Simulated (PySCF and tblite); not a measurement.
Values are calculated unless marked as measured or tabulated.
Rearrangement: stationary points, barriers and rates

System: C6H4N2O2, numbered as in [CH3:1]/[C:2]([C:3](=[O:4])[C:5]#[N:6])=[C:7](/[OH:8])[C:9]#[N:10].

Motion: shift of H on O8 from O8 to O4. The path came from a restrained scan, a climbing-image band and a saddle search at GFN2-xTB; energies are BHandHLYP/pcSseg-1 + D3(BJ), IEF-PCM chloroform//PBE0-D3(BJ)/def2-SVP, thermal terms GFN2-xTB. Rate constants are transition-state-theory values, counting equivalent paths, without tunnelling. Run with tblite and PySCF.

```tsv
point	symmetry	E(GFN2) kcal/mol	E(DFT) kcal/mol	ZPE change kcal/mol	lowest mode cm⁻¹	dipole D
start	Cs	0.0	0.0	0.00	57	0.68
saddle	Cs	4.5	5.0	-2.66	1297i	1.05
end	Cs	0.0	0.0	0.00	57	0.68
```

* Electronic barrier: 5.0 kcal/mol
* Barrier with zero-point energy: 2.4 kcal/mol
* ΔH‡ (298 K): 2.2 kcal/mol
* ΔS‡ (298 K, symmetry apart): -0.1 cal/(mol K)
* Paths: 1 equivalent path
* End point: the same structure with atoms interchanged, or its mirror image
* Cost: 5.2 min on 1 thread of Arm Neoverse V1 (shared host) (rough), peak memory 1 GiB, launched as `OMP_NUM_THREADS=1 python ens_run.py task.json out`

```csv
T/K,ΔG‡ kcal/mol,k s⁻¹
350,2.3,2.8×10¹¹
400,2.3,4.6×10¹¹
```

ΔG and ΔG‡ leave out symmetry numbers and mirror images; rates count paths: 1 out.

Tunnelling of the moving H, left out here, will speed the real process.
